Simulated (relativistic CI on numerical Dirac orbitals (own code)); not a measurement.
**Ions with 44 electrons, At XLII to Lr LX**

Calculated at this level of theory: Dirac-Coulomb-Breit CI, orbitals from a KLI potential per configuration, model QED, unscaled Slater integrals (own radial code, finite nucleus).

Configurations in the expansion (outside the closed core [Ar] 3d10): 4s2 4p6 4d8, 4s2 4p6 4d7 5s, 4s2 4p5 4d9, 4s2 4p6 4d7 4f, 4s2 4p4 4d10, 4s 4p6 4d9, 4s2 4p6 4d7 5p. Levels of other configurations are missing.

Energies above each ion's lowest level, in eV. Levels are followed by their leading LS label, which can pass from one level to another where the coupling changes.

```csv
Ion,4s2 4p6 4d8 3F_4,4s2 4p6 4d8 1D_2,4s2 4p6 4d8 3P_0,4s2 4p6 4d8 3F_3,4s2 4p6 4d8 3P_2,4s2 4p6 4d8 3P_1,4s2 4p6 4d8 1G_4
At XLII,0,3.9301,13.113,34.751,39.146,41.261,42.26
Rn XLIII,0,3.9986,89.345,37.082,41.566,43.717,44.706
Fr XLIV,0,4.0674,94.499,39.528,44.1,46.288,47.267
Ra XLV,0,4.1366,99.89,42.091,46.752,48.978,49.946
Ac XLVI,0,4.2062,105.53,44.777,49.526,51.79,52.747
Th XLVII,0,4.2761,111.42,47.588,52.426,54.729,55.674
Pa XLVIII,0,4.3465,117.57,50.53,55.456,57.798,58.73
Cm LIII,0,4.7047,152.52,67.329,72.7,75.242,76.104
Bk LIV,0,4.7776,160.41,71.137,76.597,79.18,80.027
Cf LV,0,4.851,168.63,75.105,80.655,83.28,84.109
Es LVI,0,4.9248,177.17,79.238,84.877,87.544,88.356
Fm LVII,0,4.999,186.05,83.54,89.268,91.978,92.773
Md LVIII,0,5.0737,195.28,88.016,93.834,96.586,97.363
No LIX,0,5.1488,204.87,92.67,98.578,101.37,102.13
Lr LX,0,5.2244,214.83,97.509,103.51,106.35,107.08
```

The lowest level keeps the configuration 4s2 4p6 4d8 and J = 4 throughout.

Between Z = 100 and 103 the energy of 4s2 4p6 4d8 1D_2 follows a local power law Z^1.5. For orientation: electrostatic splittings inside a shell grow about linearly with the screened charge, excitations that change n as its square, and fine structure as its fourth power; written in Z itself the exponents are larger, since the screened charge grows faster in proportion.

Timing: 15 timed runs behind this took 0.44 to 0.46 s of wall time each (median 0.45 s), on one thread (processor not recorded).
